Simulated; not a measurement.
C₈H₁₀GeO₂Ru⁻, that is Ru(C5H4Me)(CO)2(GeH3) with one electron more. Total charge -1; doublet. Geometry r2SCAN-D4/def2-SVP, that of the neutral singlet; atoms count from 1.

Cartesian coordinates in Å:
```
Ru 0.676 0.072 -0.142
C -1.508 -0.430 -0.607
C -2.310 0.093 -1.756
C -0.757 -1.642 -0.573
C -0.215 -1.809 0.750
C -0.641 -0.701 1.539
C -1.420 0.162 0.707
H -2.334 1.193 -1.763
H -3.352 -0.263 -1.685
H -1.901 -0.249 -2.717
H -0.629 -2.331 -1.409
H 0.394 -2.645 1.095
H -0.413 -0.540 2.594
H -1.899 1.091 1.019
C 0.825 1.669 -1.068
O 0.866 2.669 -1.651
C 2.267 -0.557 -0.854
O 3.243 -0.986 -1.305
Ge 2.048 1.123 1.627
H 2.567 0.063 2.629
H 1.210 2.129 2.454
H 3.285 1.889 1.115
```

In the def2 sets Ru takes a core potential; there is no spin–orbit coupling. The highest occupied level of the charge -1 doublet lies above zero (up to 2.08 eV). By energy differences it is unbound by 0.63 eV (vertical, against the charge 0 singlet, at PBE0-D4/def2-SVP) and held by the finite basis.

Question: Estimate the Mulliken populations from the PBE0/def2-SVP orbitals of the program.

Answer: 
```
atom  charge (e)  spin (α − β)  d electrons
 Ru1       -0.64          0.45         7.26
  C2       -0.17          0.15            –
  C3        0.09         -0.02            –
  C4       -0.04         -0.04            –
  C5       -0.04          0.02            –
  C6       -0.03          0.06            –
  C7       -0.05         -0.03            –
  H8        0.03          0.01            –
  H9        0.01          0.00            –
 H10        0.02          0.01            –
 H11        0.00          0.00            –
 H12        0.02          0.00            –
 H13        0.03          0.00            –
 H14        0.01          0.00            –
 C15        0.12          0.17            –
 O16       -0.15          0.03            –
 C17        0.16          0.06            –
 O18       -0.15          0.02            –
Ge19        0.18          0.10            –
 H20       -0.14          0.01            –
 H21       -0.14          0.00            –
 H22       -0.12          0.00            –
```
Mulliken values depend strongly on the basis.

Question: Where does the spin sit?

Answer: Summed by element: Ru 0.45, C 0.37, H 0.03, O 0.04, Ge 0.10, of 1 unpaired in all. Largest on single atoms: Ru1 0.45, C15 0.17, C2 0.15.

Question: And the Mayer bond orders between heavy atoms (over 0.3)?

Answer: Ru1–C4 0.34 (2.28 Å); Ru1–C7 0.34 (2.26 Å); Ru1–C15 1.34 (1.85 Å); Ru1–C17 1.36 (1.85 Å); Ru1–Ge19 0.77 (2.47 Å); C2–C3 1.12 (1.50 Å); C2–C4 1.23 (1.43 Å); C2–C7 1.20 (1.44 Å); C4–C5 1.13 (1.44 Å); C5–C6 1.24 (1.43 Å); C6–C7 1.13 (1.43 Å); C15–O16 2.20 (1.16 Å); C17–O18 2.19 (1.16 Å).
